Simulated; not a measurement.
Geometry (Å), basis def2-TZVPD:
```xyz
2

Cu     0.00000     0.00000    -1.68966
I      0.00000     0.00000     0.92453
```

Output of a run of the program:

```
Functional definition: r2SCANh
integrals: 0.06 GiB planned
1009 factors; integrals over basis functions are off by at most 4.4e-4 eV
mean field: 0.77 GiB planned
mean field evaluation 1: about -52334.1159 eV, gradient 3.6e2 eV
mean field evaluation 2: about -51541.7140 eV, gradient 6.0e2 eV
mean field evaluation 4: about -52521.4006 eV, gradient 1.9e2 eV
mean field evaluation 8: about -52746.4896 eV, gradient 3.7e0 eV
mean field evaluation 16: about -52746.5528 eV, gradient 8.8e-3 eV
mean field evaluation 32: about -52729.5672 eV, gradient 1.3e-1 eV
mean field -52746.55279940 eV, -1938.4000624802 hartree, gradient 7.0e-5 eV, S^2 0.756958; 2 other end points of the search recorded, 0 dependent functions left out
the calculation of the forces begins
reference -52746.55283153 eV, -1938.4000636610 hartree; 28, 27 occupied and 79, 80 virtual orbitals, 1009 factors
Total energy: -52746.55283153 eV, -1938.4000636610 hartree
Atom 0 at    -0.000000    -0.000000    -1.689661 Å, force    -0.000000     0.000000     0.359550 eV/Å
Atom 1 at     0.000000     0.000000     0.924531 Å, force     0.000000    -0.000000    -0.359550 eV/Å
Dipole moment:    -0.000000    -0.000000     0.474165 e Å
```

### Question
Write an input that produces this run.

### Answer
Several could match; the one computed here: 
Input:
```yaml
crystal:
  periodic: [false, false, false]
  atoms:
    - {symbol: Cu, position_ang: [-0.00000000, -0.00000000, -1.68966090]}
    - {symbol: I, position_ang: [0.00000000, 0.00000000, 0.92453144]}
basis:
  gaussian:
    orbitals: def2-TZVPD
hamiltonian:
  xc: {name: r2SCANh}
total_charge: -1
magnetization: {spin_polarized: true, initial_magnetization: 1}
output: {forces: true}
```

The spin state was set by rule; other spins were not relaxed.
